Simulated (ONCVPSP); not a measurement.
## Building the ONCV potential for Pb (PBE, scalar-relativistic).

```json
{"Element": "lead", "Generator": "ONCVPSP 4.0.1", "Type": "optimised norm-conserving Vanderbilt (ONCV)", "Functional": "PBE", "Relativity": "scalar-relativistic", "Frozen core": "[Xe] 4f14 5d10", "Valence charge": "4", "Reference configuration": "6s2 (charge +2)", "Partial waves": "6s: rc 1.55 bohr, ncon 4, nbas 7, qcut 4.9 1/bohr, 3 projectors, debl 1 Ha; p scattering state at 0.04 Ha: rc 1.40 bohr, ncon 5, nbas 8, qcut 6.1 1/bohr, 1 projector", "Local potential": "polynomial inside 0.90 bohr (lpopt 5, dvloc0 0 Ha)", "Core correction": "Teter function, fcfact 3, rcfact 1.7"}
```

All-electron outer shells of the reference configuration (PBE, scalar-relativistic, ld1.x):

| shell | level (eV) | outermost node (bohr) | outermost maximum (bohr) |
| --- | --- | --- | --- |
| 5d | -37.85 | 0.52 | 1.07 |
| 6s | -27.44 | 1.01 | 1.93 |

Question: Does the generator finish with these settings?

Answer: No. ONCVPSP 4.0.1 stopped with "optimize: ERROR ps0norm > uunorm, code will stop": the continuity conditions at rc already need more norm inside rc than the all-electron wave has, so norm conservation cannot be met. It happened in the s channel.

Timing: the ONCVPSP run behind this lasted 0.2 s of wall time on one thread (processor not recorded).
